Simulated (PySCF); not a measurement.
Work out the structure from these simulated measurements.

Formula: C5H8N2O.

| Quantity | Value |
| --- | --- |
| UV, first state | lowest singlet excitation: 6.00 eV (207 nm, f = 0.005) [TDDFT PBE0/def2-SVPD] |
| 1H NMR | chemical shifts (computed TMS as zero) by class: 8.32 (1 H), 3.15 (2 H), 1.93 (2 H), 0.83 (3 H) ppm [GIAO PBE0/pcSseg-1] |
| NMR, other nuclei | isotropic shieldings of nuclei other than C and H, by class: -137 (1 N), -15 (1 N), -76 (1 O) ppm [GIAO PBE0/pcSseg-1] |
| Rotational structure | rotational constants A, B, C: 4.618, 1.398, 1.350 GHz [GFN2-xTB] |
| UV, strongest line | among the 8 lowest singlet transitions: S2 at 6.86 eV (181 nm, f = 0.212) [TDDFT PBE0/def2-SVPD] |
| Triplet | lowest triplet excitation (Tamm–Dancoff): 4.57 eV [TDA PBE0/def2-SVPD] |
| 13C NMR | chemical shifts (computed TMS as zero) by class: 187.1 (1 C), 162.7 (1 C), 32.8 (1 C), 25.7 (1 C), 15.2 (1 C) ppm [GIAO PBE0/pcSseg-1] |

Electronic properties: PySCF, gas phase, density fitting. Levels stand in brackets. NMR shifts are as computed; neighbouring signals can stand in another order in a measured spectrum. The structure is a single GFN2-xTB conformer in the gas phase; no vibrational or solvent corrections. NMR classes are plain means over equivalent atoms (diastereotopic ones count apart unless rotation or inversion swaps them), as if these changed places fast.

Q: Give a SMILES that accounts for the data.

A: Numbering: `[CH3:1][CH2:2][CH2:3][c:4]1[n:5][cH:6][n:7][o:8]1`. Its formula, C5H8N2O, gives 3 degrees of unsaturation: 1 ring and 2 π bonds in the structure found (Kekulé form). 5 carbons fall into 5 classes; from least to most shielded: substituted aromatic carbon [C4] (187.1 ppm), aromatic CH next to a ring nitrogen [C6] (162.7 ppm), benzylic-type carbon [C3] (32.8 ppm), chain CH2 carbon [C2] (25.7 ppm), methyl carbon [C1] (15.2 ppm). Hydrogen classes from least to most shielded: 1 H on an aromatic CH next to a ring nitrogen, C6 (8.32 ppm), 2 H on a benzylic-type carbon, C3 (3.15 ppm), 2 H on a chain CH2 carbon, C2 (1.93 ppm), 3 H on a methyl carbon, C1 (0.83 ppm, a mean of values up to 0.6 ppm apart in this geometry). The other shieldings belong to: -137 ppm, pyridine-type nitrogen [N7]; -15 ppm, pyridine-type nitrogen [N5]; -76 ppm, ring oxygen [O8]. S1 is mainly HOMO−1→LUMO (weight 0.98); the largest Löwdin shares of the orbital it empties are 0.46 on a pyridine-type nitrogen, 0.31 on a pyridine-type nitrogen, 0.08 on the aromatic CH next to a ring nitrogen and 0.06 on the substituted aromatic carbon, of the orbital it fills 0.23 on the substituted aromatic carbon, 0.20 on a pyridine-type nitrogen, 0.17 on the ring oxygen and 0.13 on the aromatic CH next to a ring nitrogen. The optimised geometry has point group C1 and is an asymmetric top. Structure: `CCCc1ncno1`. Computed isomers that give other values at the same levels: `COc1cncn1C` (13C chemical shifts (computed TMS as zero) by class: 154.8 (1 C), 133.0 (1 C), 108.2 (1 C), 58.1 (1 C), 30.1 (1 C) ppm); `CNC(=O)[C@H](C)C#N` (13C chemical shifts (computed TMS as zero) by class: 168.3 (1 C), 125.9 (1 C), 34.6 (1 C), 27.2 (1 C), 21.7 (1 C) ppm); `CCc1nnc(C)o1` (13C chemical shifts (computed TMS as zero) by class: 175.0 (1 C), 169.7 (1 C), 24.2 (1 C), 16.5 (1 C), 13.6 (1 C) ppm). The assignments are read from this structure; whether some other isomer fits the data as well wasn't checked.

The values belong to the conformer `[CH3:1][CH2:2][CH2:3][c:4]1[n:5][cH:6][n:7][o:8]1`: C1–C2–C3–C4 64°, C2–C3–C4–N5 -115°.

Wall-clock times with 16 atoms in the input: PBE0/pcSseg-1 NMR shielding (4 runs), 23 to 76 s each; TDDFT PBE0/def2-SVPD, 44 s. They ran on one thread of Arm Neoverse V1 or Intel Xeon Platinum 8488C (where recorded). Each time covers all that its run computed. Some hosts were shared with other jobs, which can slow a run.
